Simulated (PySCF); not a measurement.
`S1(=O)(=O)C[C@@H](F)[C@H](F)C1`, C4H6F2O2S

Geometry (Å), atoms numbered from 1 in this order:
```xyz
15

O    -1.515    2.039   -0.276
S    -0.748    1.172    0.567
O    -0.719    1.459    1.968
C    -1.240   -0.580    0.304
C    -0.153   -1.144   -0.577
F    -0.410   -0.859   -1.897
C     1.184   -0.469   -0.208
F     1.589   -0.985    1.000
C     0.960    1.019   -0.095
H    -1.267   -1.063    1.275
H    -2.210   -0.600   -0.182
H    -0.064   -2.236   -0.504
H     1.961   -0.732   -0.937
H     1.648    1.484    0.604
H     0.981    1.505   -1.064
```

Level of theory: TDDFT B3LYP/def2-SVPD circular dichroism and optical rotation, one conformer, gas phase (PySCF). Geometry: GFN2-xTB.

Singlets 7 and 8 lie within 0.01 eV of each other, so their separate moments and overlaps can depend on how they mix.

Task: Draw the ECD and absorption spectra from the lowest 8 states, each a Gaussian of half-width 0.3 eV at 1/e height.

Result: 
```csv
E (eV),λ (nm),Δε (L mol⁻¹ cm⁻¹),ε (L mol⁻¹ cm⁻¹)
6.89,180,+0.01,6.38
6.99,177,+0.03,21.8
7.09,175,+0.07,60.5
7.19,173,+0.14,137
7.29,170,+0.28,258
7.39,168,+0.60,422
7.49,166,+1.19,640
7.59,163,+2.13,992
7.69,161,+3.27,1670
7.79,159,+4.33,2940
7.89,157,+5.00,4870
7.99,155,+5.07,7010
```
Δε uses R in velocity form, ε uses f in length form. Only the states computed contribute, so the short-wavelength end is incomplete.

The PySCF run behind this (15 atoms in its input) took 1.9 min on one thread of Arm Neoverse V1, with a peak memory of 1 GiB. The host was shared with other jobs.
